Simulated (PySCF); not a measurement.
PySCF input:

```python
from pyscf import gto, scf, dft

mol = gto.M(
    atom='''
    Be    0.00000000    0.00000000    0.00000000
    H     0.00000000    0.00000000    1.33008694
    H    -0.00000000   -0.00000000   -1.33008694
    ''',
    basis='def2-tzvpd',
    charge=0,
    spin=0,
    verbose=4,
)

mf = dft.RKS(mol, xc='tpss').density_fit(auxbasis='def2-universal-jkfit')
mf.grids.level = 3
mf.conv_tol = 1e-9
mf.max_cycle = 100
mf.max_memory = 1500
mf.kernel()
if not mf.converged:
    mf = mf.newton()
    mf.kernel(mf.make_rdm1())
mf.analyze()
```

Q: Which total energy does the run end on?

A: -15.92074 Eh (TPSS/def2-TZVPD).
